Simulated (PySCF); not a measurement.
PySCF input file for C₂H₄BF₃, SMILES C(B(CF)F)F, CAM-B3LYP/def2-TZVP. Geometry: B3LYP-D3(BJ)/def2-SVP. The structure was generated by enumeration, and PubChem lists no compound with its InChIKey, so it may never have been made. Other conformers were not sampled.

```python
import numpy as np
from pyscf import gto, scf, dft, lo
from pyscf.data import radii
from pyscf.prop.polarizability import rks as pol

mol = gto.M(
    atom='''
    F    -0.58761476   -2.23407776    0.00000000
    C    -0.83452517   -0.87471516   -0.00000000
    B     0.46924332    0.00134046    0.00000000
    F     1.67089818   -0.55998389   -0.00000000
    C     0.39013123    1.57527619    0.00000000
    F    -0.92757550    2.01866827   -0.00000000
    H    -1.45381259   -0.60408704    0.87896674
    H    -1.45381259   -0.60408704   -0.87896673
    H     0.91320041    1.98832298   -0.88503878
    H     0.91320042    1.98832298    0.88503877
    ''',
    basis='def2-TZVP',
    charge=0,
    spin=0,
    symmetry=True,
    max_memory=1600,
    verbose=4,
)
mf = dft.RKS(mol, xc='cam-b3lyp').density_fit(auxbasis='def2-universal-jkfit')
mf.grids.level = 3
mf.conv_tol = 1e-10
mf.max_cycle = 100
mf.kernel()
mf.analyze()

dm = mf.make_rdm1()
dma, dmb = (dm[0], dm[1]) if dm.ndim == 3 else (dm / 2, dm / 2)
S, Zs, sl = mol.intor('int1e_ovlp'), mol.atom_charges(), mol.aoslice_by_atom()[:, 2:]
def atom_sum(d, blocks=sl):
    return np.array([d[p0:p1].sum() for p0, p1 in blocks])
pop = {'Mulliken': (atom_sum(np.diag(dma @ S)), atom_sum(np.diag(dmb @ S)))}
for name, c in (('lowdin', lo.orth_ao(mol, 'lowdin', pre_orth_ao=None)), ('meta_lowdin', lo.orth_ao(mol, 'meta_lowdin'))):
    c = S @ c
    pop[name] = (atom_sum(np.diag(c.T @ dma @ c)), atom_sum(np.diag(c.T @ dmb @ c)))
orbo = mf.mo_coeff[:, mf.mo_occ > 0]
c = S @ lo.vec_lowdin(lo.iao.iao(mol, orbo), S)
ref = lo.iao.reference_mol(mol).aoslice_by_atom()[:, 2:]
pop['IAO'] = (atom_sum(np.diag(c.T @ dma @ c), ref), atom_sum(np.diag(c.T @ dmb @ c), ref))
for name, (a, b) in pop.items():
    print(name, 'charges', (Zs - a - b).round(4), 'spin', (a - b).round(4))
PS, RS = (dma + dmb) @ S, (dma - dmb) @ S
mayer = np.array([[(PS[a:b, c:d] * PS[c:d, a:b].T + RS[a:b, c:d] * RS[c:d, a:b].T).sum() for c, d in sl] for a, b in sl])
c = S @ lo.orth_ao(mol, 'lowdin', pre_orth_ao=None)
wa, wb = c.T @ dma @ c, c.T @ dmb @ c
wiberg = np.array([[2 * (wa[a:b, e:f]**2 + wb[a:b, e:f]**2).sum() for e, f in sl] for a, b in sl])
for i in range(mol.natm):
    for j in range(i):
        if max(mayer[i, j], wiberg[i, j]) > 0.1:
            print(f'bond order {mol.atom_symbol(j)}{j + 1}-{mol.atom_symbol(i)}{i + 1}: Mayer {mayer[i, j]:.3f}, Wiberg (Lowdin) {wiberg[i, j]:.3f}')
# multipoles about the centre of nuclear charge
Zn = np.array([gto.charge(mol.atom_pure_symbol(i)) for i in range(mol.natm)])
O = Zn @ mol.atom_coords() / Zn.sum()
R = mol.atom_coords() - O
with mol.with_common_orig(O):
    r, rr = mol.intor('int1e_r'), mol.intor('int1e_rr').reshape(3, 3, mol.nao, mol.nao)
dip = (Zs @ R - np.einsum('xij,ij->x', r, dma + dmb)) * 2.541746473
q2 = np.einsum('a,ax,ay->xy', Zs, R, R) - np.einsum('xyij,ij->xy', rr, dma + dmb)
quad = (1.5 * q2 - 0.5 * np.trace(q2) * np.eye(3)) * 1.3450342
print('dipole / D', dip.round(4), 'traceless quadrupole (Buckingham) / D A', quad.round(4))
# charges fitted to the electrostatic potential on shells of 1.4 to 2.0 van der Waals radii
rv = radii.VDW[Zn]
leb = dft.LebedevGrid.MakeAngularGrid(50)[:, :3]
pts = np.vstack([p for s in (1.4, 1.6, 1.8, 2.0) for i in range(mol.natm) for p in [mol.atom_coord(i) + s * rv[i] * leb]
                 for p in [p[(np.linalg.norm(p[:, None] - mol.atom_coords(), axis=2) >= s * rv - 1e-6).all(1)]]])
A = 1 / np.linalg.norm(pts[:, None] - mol.atom_coords(), axis=2)
V = A @ Zs - np.hstack([np.einsum('gij,ij->g', mol.intor('int1e_grids', grids=p), dma + dmb) for p in np.array_split(pts, 40)])
n = mol.natm
esp = np.linalg.solve(np.block([[A.T @ A, np.ones((n, 1))], [np.ones((1, n)), np.zeros((1, 1))]]), np.r_[A.T @ V, mol.charge])[:n]
print('ESP charges', esp.round(4))
p = pol.Polarizability(mf)
p.max_cycle_cphf = 60
try:
    alpha = p.polarizability()
except RuntimeError as err:
    print('polarisability failed:', err)
```

Log of the run:

```
[...]
MO #160 (A' #105), energy= 4.12453730721886 occ= 0
MO #161 (A' #106), energy= 4.28726119941556 occ= 0
MO #162 (A" #56), energy= 4.30276309913862 occ= 0
MO #163 (A" #57), energy= 4.33120654785778 occ= 0
MO #164 (A' #107), energy= 4.34507269328159 occ= 0
MO #165 (A' #108), energy= 4.41456576188153 occ= 0
MO #166 (A' #109), energy= 4.44323629636756 occ= 0
MO #167 (A' #110), energy= 5.29720837489329 occ= 0
MO #168 (A' #111), energy= 5.35227480413119 occ= 0
MO #169 (A' #112), energy= 6.92607367078413 occ= 0
MO #170 (A" #58), energy= 6.92817090856666 occ= 0
MO #171 (A" #59), energy= 6.94963507301544 occ= 0
MO #172 (A' #113), energy= 6.95445151672428 occ= 0
MO #173 (A" #60), energy= 6.96101777269557 occ= 0
MO #174 (A' #114), energy= 6.96428784342793 occ= 0
MO #175 (A" #61), energy= 7.0207631188712 occ= 0
MO #176 (A' #115), energy= 7.02352498109795 occ= 0
MO #177 (A' #116), energy= 7.03827561387346 occ= 0
MO #178 (A" #62), energy= 7.0445547703317 occ= 0
MO #179 (A' #117), energy= 7.07813812384311 occ= 0
MO #180 (A" #63), energy= 7.07984092009344 occ= 0
MO #181 (A" #64), energy= 7.16737949375571 occ= 0
MO #182 (A' #118), energy= 7.22489837193347 occ= 0
MO #183 (A" #65), energy= 7.27925437194379 occ= 0
MO #184 (A' #119), energy= 7.29142207196378 occ= 0
MO #185 (A" #66), energy= 7.29843546855239 occ= 0
MO #186 (A' #120), energy= 7.33107709612083 occ= 0
MO #187 (A' #121), energy= 7.33646946189905 occ= 0
MO #188 (A' #122), energy= 7.37753947521074 occ= 0
MO #189 (A' #123), energy= 7.50973794701344 occ= 0
MO #190 (A' #124), energy= 8.41469031603159 occ= 0
MO #191 (A" #67), energy= 8.4169690912341 occ= 0
MO #192 (A" #68), energy= 8.42955107097215 occ= 0
MO #193 (A' #125), energy= 8.43437028891846 occ= 0
MO #194 (A" #69), energy= 8.44462975675072 occ= 0
MO #195 (A' #126), energy= 8.52975901760412 occ= 0
MO #196 (A" #70), energy= 8.79766115617602 occ= 0
MO #197 (A" #71), energy= 8.82230401120333 occ= 0
MO #198 (A' #127), energy= 8.82311405945501 occ= 0
MO #199 (A" #72), energy= 8.83588702818493 occ= 0
MO #200 (A' #128), energy= 8.86529572315525 occ= 0
MO #201 (A' #129), energy= 8.95852999317562 occ= 0
MO #202 (A' #130), energy= 8.99669297467271 occ= 0
MO #203 (A' #131), energy= 9.06618832507736 occ= 0
MO #204 (A' #132), energy= 9.08303948248007 occ= 0
MO #205 (A' #133), energy= 15.4102811610205 occ= 0
MO #206 (A' #134), energy= 22.3063922981486 occ= 0
MO #207 (A' #135), energy= 22.4374510606201 occ= 0
MO #208 (A' #136), energy= 57.0970068924627 occ= 0
MO #209 (A' #137), energy= 57.1722005291063 occ= 0
MO #210 (A' #138), energy= 57.2402068835244 occ= 0
 ** Mulliken pop on meta-lowdin orthogonal AOs  **
 ** Mulliken pop  **
pop of  0 F 1s            1.99996
pop of  0 F 2s            1.84059
pop of  0 F 3s            0.00418
pop of  0 F 4s            0.00055
pop of  0 F 5s            0.00002
pop of  0 F 2px           1.95454
pop of  0 F 2py           1.54144
pop of  0 F 2pz           1.96562
pop of  0 F 3px           0.00482
pop of  0 F 3py           0.00107
pop of  0 F 3pz           0.00361
pop of  0 F 4px           0.00011
pop of  0 F 4py           0.00014
pop of  0 F 4pz           0.00007
pop of  0 F 3dxy          0.00125
pop of  0 F 3dyz          0.00104
pop of  0 F 3dz^2         0.00096
pop of  0 F 3dxz          0.00003
pop of  0 F 3dx2-y2       0.00257
pop of  0 F 4dxy          0.00011
pop of  0 F 4dyz          0.00009
pop of  0 F 4dz^2         0.00010
pop of  0 F 4dxz          0.00000
pop of  0 F 4dx2-y2       0.00025
pop of  0 F 4f-3          0.00010
pop of  0 F 4f-2          0.00000
pop of  0 F 4f-1          0.00007
pop of  0 F 4f+0          0.00002
pop of  0 F 4f+1          0.00000
pop of  0 F 4f+2          0.00003
pop of  0 F 4f+3          0.00007
pop of  1 C 1s            1.99989
pop of  1 C 2s            0.99151
pop of  1 C 3s            0.00408
pop of  1 C 4s            0.00090
pop of  1 C 5s            0.00007
pop of  1 C 2px           1.17443
pop of  1 C 2py           0.70188
pop of  1 C 2pz           1.12941
pop of  1 C 3px           0.00419
pop of  1 C 3py           0.00959
pop of  1 C 3pz           0.00396
pop of  1 C 4px           0.00046
pop of  1 C 4py           0.00066
pop of  1 C 4pz           0.00026
pop of  1 C 3dxy          0.00426
pop of  1 C 3dyz          0.00407
pop of  1 C 3dz^2         0.00144
pop of  1 C 3dxz          0.00087
pop of  1 C 3dx2-y2       0.00140
pop of  1 C 4dxy          0.00011
pop of  1 C 4dyz          0.00009
pop of  1 C 4dz^2         0.00016
pop of  1 C 4dxz          0.00029
pop of  1 C 4dx2-y2       0.00069
pop of  1 C 4f-3          0.00076
pop of  1 C 4f-2          0.00008
pop of  1 C 4f-1          0.00026
pop of  1 C 4f+0          0.00009
pop of  1 C 4f+1          0.00105
pop of  1 C 4f+2          0.00005
pop of  1 C 4f+3          0.00028
pop of  2 B 1s            1.99965
pop of  2 B 2s            0.75845
pop of  2 B 3s            0.00667
pop of  2 B 4s            0.00027
pop of  2 B 5s            0.00068
pop of  2 B 2px           0.63057
pop of  2 B 2py           0.78955
pop of  2 B 2pz           0.28757
pop of  2 B 3px           0.01563
pop of  2 B 3py           0.01417
pop of  2 B 3pz           0.00380
pop of  2 B 4px           0.00166
pop of  2 B 4py           0.00093
pop of  2 B 4pz           0.00027
pop of  2 B 3dxy          0.00240
pop of  2 B 3dyz          0.00072
pop of  2 B 3dz^2         0.00070
pop of  2 B 3dxz          0.00287
pop of  2 B 3dx2-y2       0.00334
pop of  2 B 4dxy          0.00112
pop of  2 B 4dyz          0.00045
pop of  2 B 4dz^2         0.00018
pop of  2 B 4dxz          0.00040
pop of  2 B 4dx2-y2       0.00115
pop of  2 B 4f-3          0.00086
pop of  2 B 4f-2          0.00022
pop of  2 B 4f-1          0.00045
pop of  2 B 4f+0          0.00035
pop of  2 B 4f+1          0.00047
pop of  2 B 4f+2          0.00019
pop of  2 B 4f+3          0.00046
pop of  3 F 1s            1.99996
pop of  3 F 2s            1.76228
pop of  3 F 3s            0.00254
pop of  3 F 4s            0.00075
pop of  3 F 5s            0.00002
pop of  3 F 2px           1.77139
pop of  3 F 2py           1.89833
pop of  3 F 2pz           1.82511
pop of  3 F 3px           0.00121
pop of  3 F 3py           0.00464
pop of  3 F 3pz           0.00035
pop of  3 F 4px           0.00029
pop of  3 F 4py           0.00015
pop of  3 F 4pz           0.00013
pop of  3 F 3dxy          0.00276
pop of  3 F 3dyz          0.00034
pop of  3 F 3dz^2         0.00123
pop of  3 F 3dxz          0.00132
pop of  3 F 3dx2-y2       0.00234
pop of  3 F 4dxy          0.00039
pop of  3 F 4dyz          0.00003
pop of  3 F 4dz^2         0.00019
pop of  3 F 4dxz          0.00011
pop of  3 F 4dx2-y2       0.00031
pop of  3 F 4f-3          0.00019
pop of  3 F 4f-2          0.00003
pop of  3 F 4f-1          0.00002
pop of  3 F 4f+0          0.00002
pop of  3 F 4f+1          0.00008
pop of  3 F 4f+2          0.00002
pop of  3 F 4f+3          0.00007
pop of  4 C 1s            1.99989
pop of  4 C 2s            1.00000
pop of  4 C 3s            0.00392
pop of  4 C 4s            0.00094
pop of  4 C 5s            0.00007
pop of  4 C 2px           0.71079
pop of  4 C 2py           1.15715
pop of  4 C 2pz           1.13454
pop of  4 C 3px           0.00873
pop of  4 C 3py           0.00446
pop of  4 C 3pz           0.00390
pop of  4 C 4px           0.00068
pop of  4 C 4py           0.00035
pop of  4 C 4pz           0.00022
pop of  4 C 3dxy          0.00211
pop of  4 C 3dyz          0.00057
pop of  4 C 3dz^2         0.00155
pop of  4 C 3dxz          0.00409
pop of  4 C 3dx2-y2       0.00360
pop of  4 C 4dxy          0.00053
pop of  4 C 4dyz          0.00035
pop of  4 C 4dz^2         0.00016
pop of  4 C 4dxz          0.00004
pop of  4 C 4dx2-y2       0.00018
pop of  4 C 4f-3          0.00074
pop of  4 C 4f-2          0.00003
pop of  4 C 4f-1          0.00052
pop of  4 C 4f+0          0.00007
pop of  4 C 4f+1          0.00081
pop of  4 C 4f+2          0.00011
pop of  4 C 4f+3          0.00025
pop of  5 F 1s            1.99996
pop of  5 F 2s            1.84418
pop of  5 F 3s            0.00405
pop of  5 F 4s            0.00052
pop of  5 F 5s            0.00002
pop of  5 F 2px           1.57341
pop of  5 F 2py           1.92717
pop of  5 F 2pz           1.96782
pop of  5 F 3px           0.00149
pop of  5 F 3py           0.00375
pop of  5 F 3pz           0.00354
pop of  5 F 4px           0.00016
pop of  5 F 4py           0.00014
pop of  5 F 4pz           0.00008
pop of  5 F 3dxy          0.00162
pop of  5 F 3dyz          0.00015
pop of  5 F 3dz^2         0.00094
pop of  5 F 3dxz          0.00087
pop of  5 F 3dx2-y2       0.00203
pop of  5 F 4dxy          0.00015
pop of  5 F 4dyz          0.00002
pop of  5 F 4dz^2         0.00010
pop of  5 F 4dxz          0.00007
pop of  5 F 4dx2-y2       0.00019
pop of  5 F 4f-3          0.00009
pop of  5 F 4f-2          0.00001
pop of  5 F 4f-1          0.00001
pop of  5 F 4f+0          0.00002
pop of  5 F 4f+1          0.00006
pop of  5 F 4f+2          0.00002
pop of  5 F 4f+3          0.00007
pop of  6 H 1s            0.85577
pop of  6 H 2s            0.00463
pop of  6 H 3s            0.00263
pop of  6 H 2px           0.00046
pop of  6 H 2py           0.00019
pop of  6 H 2pz           0.00063
pop of  7 H 1s            0.85577
pop of  7 H 2s            0.00463
pop of  7 H 3s            0.00263
pop of  7 H 2px           0.00046
pop of  7 H 2py           0.00019
pop of  7 H 2pz           0.00063
pop of  8 H 1s            0.85838
pop of  8 H 2s            0.00477
pop of  8 H 3s            0.00258
pop of  8 H 2px           0.00028
pop of  8 H 2py           0.00031
pop of  8 H 2pz           0.00063
pop of  9 H 1s            0.85838
pop of  9 H 2s            0.00477
pop of  9 H 3s            0.00258
pop of  9 H 2px           0.00028
pop of  9 H 2py           0.00031
pop of  9 H 2pz           0.00063
 [note: PySCF takes these on meta-Lowdin orbitals]
 ** Mulliken atomic charges  **
charge of    0F =     -0.32344
charge of    1C =     -0.03721
charge of    2B =      0.47380
charge of    3F =     -0.27659
charge of    4C =     -0.04135
charge of    5F =     -0.33268
charge of    6H =      0.13569
charge of    7H =      0.13569
charge of    8H =      0.13305
charge of    9H =      0.13305
Dipole moment(X, Y, Z, Debye):  0.31581,  1.72293,  0.00000
Mulliken charges [-0.2439  0.0246  0.1409 -0.2111  0.039  -0.2552  0.1282  0.1282  0.1246
  0.1246] spin [0. 0. 0. 0. 0. 0. 0. 0. 0. 0.]
lowdin charges [ 0.0946 -0.2711 -0.6302  0.3554 -0.2574  0.0846  0.1589  0.1589  0.1532
  0.1532] spin [0. 0. 0. 0. 0. 0. 0. 0. 0. 0.]
meta_lowdin charges [-0.3234 -0.0372  0.4738 -0.2766 -0.0413 -0.3327  0.1357  0.1357  0.133
  0.133 ] spin [0. 0. 0. 0. 0. 0. 0. 0. 0. 0.]
IAO charges [-0.3307 -0.1236  0.5698 -0.2974 -0.1281 -0.3412  0.1636  0.1636  0.162
  0.162 ] spin [0. 0. 0. 0. 0. 0. 0. 0. 0. 0.]
bond order F1-C2: Mayer 0.961, Wiberg (Lowdin) 1.634
bond order F1-B3: Mayer 0.019, Wiberg (Lowdin) 0.150
bond order C2-B3: Mayer 1.060, Wiberg (Lowdin) 1.237
bond order B3-F4: Mayer 1.256, Wiberg (Lowdin) 2.083
bond order C2-C5: Mayer -0.033, Wiberg (Lowdin) 0.119
bond order B3-C5: Mayer 1.014, Wiberg (Lowdin) 1.220
bond order B3-F6: Mayer 0.010, Wiberg (Lowdin) 0.148
bond order C5-F6: Mayer 0.948, Wiberg (Lowdin) 1.602
bond order C2-H7: Mayer 0.933, Wiberg (Lowdin) 0.831
bond order B3-H7: Mayer 0.030, Wiberg (Lowdin) 0.132
bond order C2-H8: Mayer 0.933, Wiberg (Lowdin) 0.831
bond order B3-H8: Mayer 0.030, Wiberg (Lowdin) 0.132
bond order B3-H9: Mayer 0.022, Wiberg (Lowdin) 0.126
bond order C5-H9: Mayer 0.944, Wiberg (Lowdin) 0.842
bond order B3-H10: Mayer 0.022, Wiberg (Lowdin) 0.126
bond order C5-H10: Mayer 0.944, Wiberg (Lowdin) 0.842
dipole / D [0.3158 1.7229 0.    ] traceless quadrupole (Buckingham) / D A [[ 0.3887  6.0167 -0.    ]
 [ 6.0167 -7.4978 -0.    ]
 [-0.     -0.      7.1091]]
ESP charges [-0.2635  0.0763  0.5129 -0.2943 -0.1085 -0.254   0.0578  0.0578  0.1077
  0.1077]
Isotropic polarizability 38.0199418785
Polarizability anisotropy 7.96042259429
```

The run converged. The polarizability values are in bohr³. The anisotropy that PySCF prints uses only the diagonal elements of the tensor; it leaves out the xy element (1.25 bohr³ here), so it lies somewhat below the rotation-invariant anisotropy.
